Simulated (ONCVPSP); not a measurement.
# Logarithmic derivatives: K, ONCV

```json
{"Element": "potassium", "Generator": "ONCVPSP 4.0.1", "Type": "optimised norm-conserving Vanderbilt (ONCV)", "Functional": "LDA (Perdew-Wang 92)", "Relativity": "scalar-relativistic", "Frozen core": "[Ne]", "Valence charge": "9", "Reference configuration": "3s2 3p6 4s1", "Partial waves": "3s+4s: rc 2.50 bohr, ncon 4, nbas 7, qcut 4.6 1/bohr, 2 projectors; 3p: rc 1.40 bohr, ncon 4, nbas 7, qcut 5.5 1/bohr, 2 projectors, debl 0.9 Ha; d scattering state at 0.16 Ha: rc 2.10 bohr, ncon 4, nbas 7, qcut 4.3 1/bohr, 1 projector", "Local potential": "polynomial inside 0.90 bohr (lpopt 4, dvloc0 1 Ha)", "Core correction": "polynomial model core, fcfact 0.2"}
```

The phase is arctan(r·R′/R) of the radial function R(r), unwrapped; energies in Ha, scanned from -3 to 5 Ha. A pole is an energy at which the radial function vanishes at the test radius. The pseudo phase is shifted by a multiple of π to meet the all-electron one at the reference energy, and phase errors are pseudo minus all-electron; the curves can meet again beyond the range given. Levels narrower than the energy grid can be missing from the lists of poles.

Problem. For each channel, where are the poles, and over which energies does the pseudopotential scatter like the atom?

Solution.

```tsv
channel	radius (bohr)	reference energy (Ha)	poles, all-electron	poles, pseudo	unbroken range about the reference energy with phases within 0.05 rad	phase error 1 Ha above the reference energy (rad)
s	2.53	-0.09	-1.21, 2.13	-1.21, 2.03, 4.21	below 2.6	-0.003
p	1.42	-0.69	1.47	1.47	the whole range	+0.000
d	2.13	0.16	0.73, 4.50	0.77, 4.90	below 1.1	+0.060
```

Phases in the s channel:

| E (Ha) | all-electron | pseudo |
| --- | --- | --- |
| -2.98 | 1.352 | 1.352 |
| -2.54 | 1.321 | 1.321 |
| -2.10 | 1.265 | 1.265 |
| -1.66 | 1.099 | 1.099 |
| -1.22 | -1.560 | -1.560 |
| -0.78 | -1.881 | -1.881 |
| -0.34 | -2.136 | -2.136 |
| 0.10 | -2.900 | -2.901 |
| 0.54 | -4.080 | -4.082 |
| 0.98 | -4.451 | -4.454 |
| 1.42 | -4.593 | -4.598 |
| 1.86 | -4.674 | -4.684 |
| 2.30 | -4.735 | -4.757 |
| 2.74 | -4.795 | -4.861 |
| 3.18 | -4.873 | -5.401 |
| 3.62 | -5.024 | -7.640 |
| 4.06 | -5.602 | -7.822 |
| 4.50 | -7.208 | -7.908 |
| 4.94 | -7.586 | -8.007 |

Timing: the ONCVPSP run behind this needed 3.6 s of wall time on one thread (processor not recorded).
